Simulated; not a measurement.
Problem. Name a neutral molecule of B, C, F and H with LUMO energy (ωB97M-V/def2-TZVPP) between 0.15 and 0.45 eV and HOMO–LUMO gap (ωB97M-V/def2-TZVPP) between 10.10 and 10.40 eV (PBE0-D4/def2-TZVP geometry).

Solution. `B/C(C)=C/F` (0.20 eV, 10.25 eV); `BBC(F)C=C` (0.21 eV, 10.12 eV); `C=C=C(F)BC` (0.28 eV, 10.21 eV); `C[C@@H](F)[C@@H]1BC1` (0.42 eV, 10.20 eV). Other molecules can fit too; these were computed, each in one conformer that needn't be the lowest.

Wall time of a run on species here: PBE0-D4/def2-TZVP vibrational analysis, 93 s. It ran on 4 threads (processor not recorded). Development build of the program.
